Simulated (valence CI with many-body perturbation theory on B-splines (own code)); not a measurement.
# Level structure of Mc CXI

Computed by relativistic CI+MBPT: three valence electrons over a frozen Dirac-Fock core [He], radial functions for each j: 11 s, 11 p, 10 d, 8 f, 5 g, 2 h, with the one-electron correlation potential Σ1, the two-electron term Σ2, the three-electron term Σ3, Breit, model QED; selected CI, second order for the rest, scaled by the run's own slope (own B-spline code, finite nucleus).

The last digits are not significant, and no measured levels were compared; by estimate large intervals hold to a few tenths of a per cent, small ones and those within an open d or f shell to about a per cent. The start configuration was taken from a lighter ion of the sequence.

Levels 1 to 45 of 226, with energies above the lowest level, (2s^2 2p1/2) J=1/2. "Leading %" is the weight of the configuration and term that name the level; weights of strongly mixed levels are sums over their largest components and can fall short, so below about 35 % the name and the second component can differ from the true leading terms, or belong to a minority configuration. In the jj column 3d3/2^4 stands for four electrons in 3d with j = 3/2. Lifetimes count E1, E2, E3, M1 and M2 decay at the calculated energies, and are blank where another channel may lead or the interval is too uncertain; long ones can be off by a factor of two.

```csv
No.,Configuration,Term,J,E (eV),Leading %,Second component,Lifetime,Leading jj
1,2s²2p,²P°,1/2,0,100,,,2s^2 2p1/2 (100 %)
2,2s2p²,⁴P,1/2,470,45,33 % 2s2p² ²S,30.1 ps,2s 2p1/2^2 (100 %)
3,2s²2p,²P°,3/2,13332,98,,35.5 fs,2s^2 2p3/2 (98 %)
4,2s2p²,⁴P,3/2,13595,89,7 % 2s2p² ²D,46.3 fs,2s 2p1/2 2p3/2 (100 %)
5,2s2p²,²D,5/2,13626,66,34 % 2s2p² ⁴P,1.65 ps,2s 2p1/2 2p3/2 (100 %)
6,2s2p²,²D,3/2,13789,60,39 % 2s2p² ²P,573 as,2s 2p1/2 2p3/2 (100 %)
7,2s2p²,²P,1/2,13796,67,33 % 2s2p² ⁴P,555 as,2s 2p1/2 2p3/2 (100 %)
8,2p³,²P°,3/2,14260,50,27 % 2p³ ²D°,773 as,2p1/2^2 2p3/2 (98 %)
9,2s2p²,⁴P,5/2,26972,66,34 % 2s2p² ²D,2.27 fs,2s 2p3/2^2 (100 %)
10,2s2p²,²S,1/2,27189,67,22 % 2s2p² ⁴P,722 as,2s 2p3/2^2 (100 %)
11,2s2p²,²P,3/2,27193,56,33 % 2s2p² ²D,372 as,2s 2p3/2^2 (100 %)
12,2p³,⁴S°,3/2,27479,56,44 % 2p³ ²D°,376 as,2p1/2 2p3/2^2 (100 %)
13,2p³,²D°,5/2,27487,100,,383 as,2p1/2 2p3/2^2 (100 %)
14,2p³,²P°,1/2,27612,100,,368 as,2p1/2 2p3/2^2 (100 %)
15,2s²3s,²S,1/2,33697,97,,326 as,2s^2 3s (97 %)
16,2s²3p,²P°,1/2,33829,92,,3.89 fs,2s^2 3p1/2 (92 %)
17,2s2p3s,⁴P°,1/2,33942,87,11 % 2s2p3s ²P°,349 as,2s 2p1/2 3s (98 %)
18,2s2p3s,⁴P°,3/2,33968,56,44 % 2s2p3s ²P°,322 as,2s 2p1/2 3s (100 %)
19,2s2p3p,⁴D,1/2,34041,73,22 % 2s2p3p ²P,584 as,2s 2p1/2 3p1/2 (100 %)
20,2s2p3s,²P°,1/2,34061,95,,376 as,2s 2p1/2 3s (96 %)
21,2s2p3p,⁴D,3/2,34063,38,36 % 2s2p3p ²D,215 as,2s 2p1/2 3p1/2 (100 %)
22,2s2p3p,⁴P,1/2,34205,43,32 % 2s2p3p ²S,328 as,2s 2p1/2 3p1/2 (98 %)
23,2p²3s,⁴P,1/2,34501,43,32 % 2p²3s ²S,383 as,2p1/2^2 3s (96 %)
24,2p²3p,²P°,1/2,34581,48,36 % 2p²3p ⁴D°,145 as,2p1/2^2 3p1/2 (97 %)
25,2s²3p,²P°,3/2,37772,97,,3.00 fs,2s^2 3p3/2 (97 %)
26,2s²3d,²D,3/2,37862,96,,77.1 as,2s^2 3d3/2 (96 %)
27,2s2p3p,⁴P,3/2,38013,34,25 % 2s2p3p ⁴D,1.84 fs,2s 2p1/2 3p3/2 (100 %)
28,2s2p3p,²D,5/2,38042,44,40 % 2s2p3p ⁴D,3.75 fs,2s 2p1/2 3p3/2 (100 %)
29,2s2p3p,²D,3/2,38058,44,26 % 2s2p3p ²P,964 as,2s 2p1/2 3p3/2 (99 %)
30,2s2p3p,²P,1/2,38064,44,22 % 2s2p3p ²S,485 as,2s 2p1/2 3p3/2 (100 %)
31,2s2p3d,⁴F°,3/2,38091,64,15 % 2s2p3d ²D°,252 as,2s 2p1/2 3d3/2 (100 %)
32,2s2p3d,²F°,5/2,38120,40,34 % 2s2p3d ⁴F°,497 as,2s 2p1/2 3d3/2 (100 %)
33,2s2p3d,²P°,3/2,38140,29,27 % 2s2p3d ²D°,69.9 as,2s 2p1/2 3d3/2 (100 %)
34,2s2p3d,⁴D°,1/2,38148,51,44 % 2s2p3d ²P°,63.3 as,2s 2p1/2 3d3/2 (100 %)
35,2p²3p,²P°,3/2,38543,37,18 % 2p²3p ⁴D°,820 as,2p1/2^2 3p3/2 (97 %)
36,2p²3d,²D,3/2,38612,44,30 % 2p²3d ⁴F,436 as,2p1/2^2 3d3/2 (97 %)
37,2s²3d,²D,5/2,38644,97,,102 as,2s^2 3d5/2 (97 %)
38,2s2p3d,⁴P°,5/2,38873,33,31 % 2s2p3d ⁴D°,102 as,2s 2p1/2 3d5/2 (100 %)
39,2s2p3d,²F°,7/2,38902,44,34 % 2s2p3d ⁴F°,103 as,2s 2p1/2 3d5/2 (100 %)
40,2s2p3d,²F°,5/2,38920,44,28 % 2s2p3d ²D°,101 as,2s 2p1/2 3d5/2 (100 %)
41,2s2p3d,²P°,3/2,38928,40,29 % 2s2p3d ²D°,100 as,2s 2p1/2 3d5/2 (100 %)
42,2p²3d,²D,5/2,39396,38,17 % 2p²3d ⁴D,101 as,2p1/2^2 3d5/2 (97 %)
43,2p³,²P°,3/2,40959,50,28 % 2p³ ²D°,250 as,2p3/2^3 (100 %)
44,2s²4s,²S,1/2,44862,97,,511 as,2s^2 4s (97 %)
45,2s²4p,²P°,1/2,44911,97,,857 as,2s^2 4p1/2 (97 %)
```

The ionisation energy to 2s² ¹S0 of the next ion comes out as 57654 eV. All 226 levels together are meant to be complete up to 53144 eV.

Time and hardware: the calculation behind this took 1.8 min on one thread of AMD EPYC 7R43 (Zen 3). The host was shared with other jobs, which can slow a run.
